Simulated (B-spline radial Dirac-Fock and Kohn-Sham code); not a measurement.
Lr⁵⁸⁺: L2-M23M23 lines in intermediate coupling

System: Lr⁵⁸⁺, [Kr] 4d9.

The computed values come from an atomic code on a B-spline grid: Dirac-Fock (average of configuration) total-energy differences with a finite nucleus, the Breit interaction including its frequency dependence, and self-energy and vacuum-polarisation corrections. The two-hole levels come from diagonalising the Coulomb interaction among the jj configurations; intensities are independent-particle Coulomb rates. Kinetic energies are from the vacuum level. Correlation energy is missing from these numbers. Open outer shells are spectators and are not coupled to the holes.

```csv
kinetic energy (eV),J,leading jj holes (weight),leading LS term (weight)
10879.9,0,M2M2 (1.00),³P0 (0.66)
12547.9,2,M2M3 (1.00),¹D2 (0.67)
12561.8,1,M2M3 (1.00),³P1 (1.00)
14184.0,0,M3M3 (1.00),¹S0 (0.66)
14212.8,2,M3M3 (1.00),³P2 (0.67)
```

The intensity is shared as follows: 12547.9 eV 46.5 %, 10879.9 eV 31.1 %, 12561.8 eV 21.6 %, 14184.0 eV 0.5 %, 14212.8 eV 0.4 %.

The strongest line, by its leading LS label ¹D2, lies at 12547.9 eV. The mean weight of the leading component is 1.00 in jj and 0.73 in LS coupling, so jj labels describe these levels better.
